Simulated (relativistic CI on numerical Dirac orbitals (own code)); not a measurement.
# Crystal-field levels of Hs6+, 6d2

Calculated by Dirac-Coulomb-Breit CI, separate exchange-only KLI orbitals for each configuration, model QED (radiative potential, 1s self-energy scaled to tabulated hydrogen-like ionisation energies), valence Slater integrals scaled by 0.9, one configuration in a parametric crystal field (own radial code). With so little scaling, terms lie 10 to 35 % too far apart, which can change the order of excited levels.

Field parameters in Wybourne normalisation: Oh B⁴₀ = 21Dq, B⁴₄ = √(5/14) B⁴₀. The field is a parameter set, without covalency.

S is read from ⟨S²⟩ = S(S + 1).

Levels (cm⁻¹, degeneracy): 0 (2), 1178 (3), 14186 (1), 15482 (3), 21929 (3), 23864 (2), 37243 (1), 39036 (1), 39983 (3), 41926 (3), 43142 (2), 47938 (3).

Problem. Which field gives this pattern?
A. Oh, 10Dq = 20550 cm⁻¹
B. Oh, 10Dq = 29950 cm⁻¹
C. Oh, 10Dq = 24550 cm⁻¹

Solution. B. Oh, 10Dq = 29950 cm⁻¹, ground level with S = 0.92.
